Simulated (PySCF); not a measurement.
Work out the structure from these simulated measurements.

Elements present: C, H, N and Si. Monoisotopic mass: 143.0587 u.

* Polarisability: 121.9 au [wB97X-D/def2-SVPD]
* Triplet: lowest triplet excitation (Tamm–Dancoff): 4.97 eV [TDA wB97X-D/def2-SVPD]
* 1H NMR: chemical shifts (computed TMS as zero) by class: 4.84 (3 H), 4.70 (1 H), 2.05 (3 H), 1.04 (3 H), 0.72 (1 H), 0.58 (1 H), -0.71 (1 H) ppm [GIAO KT2/pcSseg-1]
* 13C NMR: chemical shifts (computed TMS as zero) by class: 102.3 (1 C), 79.0 (1 C), 14.6 (1 C), 9.3 (1 C), 6.5 (1 C) ppm [GIAO KT2/pcSseg-1]
* NMR, other nuclei: isotropic shieldings of nuclei other than C and H, by class: 244 (1 N), 390 (1 Si), 411 (1 Si) ppm [GIAO KT2/pcSseg-1]
* UV, first state: lowest singlet excitation: 5.89 eV (210 nm, f = 0.000) [TDDFT wB97X-D/def2-SVPD]
* Rotational structure: rotational constants A, B, C: 1.401, 0.788, 0.530 GHz [PBE0-D3(BJ)/def2-SVP]

The electronic properties come from PySCF, for the isolated species, density fitting. Levels stand in brackets. Geometry: PBE0-D3(BJ)/def2-SVP, one conformer, isolated molecule. NMR classes are plain means over equivalent atoms (diastereotopic ones count apart unless rotation or inversion swaps them), as if these changed places fast.

Q: Which formula fits the mass and the elements?

A: C5H13NSi2 (calculated 143.0587). No other formula that holds each of these elements comes within 0.0003 u with a fitting electron parity and a possible valence count.

Q: Give a SMILES that accounts for the data.

A: Numbering: `[CH3:1][C:2]#[C:3][Si@H:4]([CH2:5][CH3:6])[NH:7][SiH3:8]`. Its formula, C5H13NSi2, gives 2 degrees of unsaturation: 0 rings and 2 π bonds in the structure found. 5 carbons fall into 5 classes; from least to most shielded: alkyne carbon [C2] (102.3 ppm), alkyne carbon [C3] (79.0 ppm), sp3 carbon bound to silicon [C5] (14.6 ppm), methyl carbon [C6] (9.3 ppm), propargylic carbon [C1] (6.5 ppm). Hydrogen classes from least to most shielded: 3 H on an SiH3 silicon, Si8 (4.84 ppm), 1 H on an SiH silicon, Si4 (4.70 ppm), 3 H on a propargylic carbon, C1 (2.05 ppm), 3 H on a methyl carbon, C6 (1.04 ppm), 1 H on an sp3 carbon bound to silicon, C5 (0.72 ppm), 1 H on an sp3 carbon bound to silicon, C5 (0.58 ppm), 1 H on a nitrogen bridging silicon atoms, N7 (-0.71 ppm). The other shieldings belong to: 244 ppm, nitrogen bridging silicon atoms [N7]; 390 ppm, SiH silicon [Si4]; 411 ppm, SiH3 silicon [Si8]. The optimised geometry has point group C1 and is an asymmetric top. Structure: `CC#C[Si@H](CC)N[SiH3]`. Computed isomers that give other values at the same levels: `C=CCN1[SiH2]CC[SiH2]1` (rotational constant A: 2.594 GHz; this holds for the one conformer computed); `C=CC[Si@H]1CC[SiH2]N1` (rotational constant A: 3.573 GHz; this holds for the one conformer computed). The assignments are read from this structure; whether some other isomer fits the data as well wasn't checked. The mirror image fits equally.

Conformer computed: `[CH3:1][C:2]#[C:3][Si@H:4]([CH2:5][CH3:6])[NH:7][SiH3:8]`: C3–Si4–C5–C6 56°, C3–Si4–N7–Si8 -100°.

Wall time of the runs with 21 atoms in the input: KT2/pcSseg-1 NMR shielding, 2.4 min; PBE0-D3(BJ)/def2-SVP geometry optimisation (3 runs), 2.5 to 13 min each; TDDFT wB97X-D/def2-SVPD, 25 min. They ran on one thread of Arm Neoverse N1 or Intel Xeon Platinum 8488C. This isn't a like-for-like benchmark. The hosts were shared with other jobs, which can slow a run.
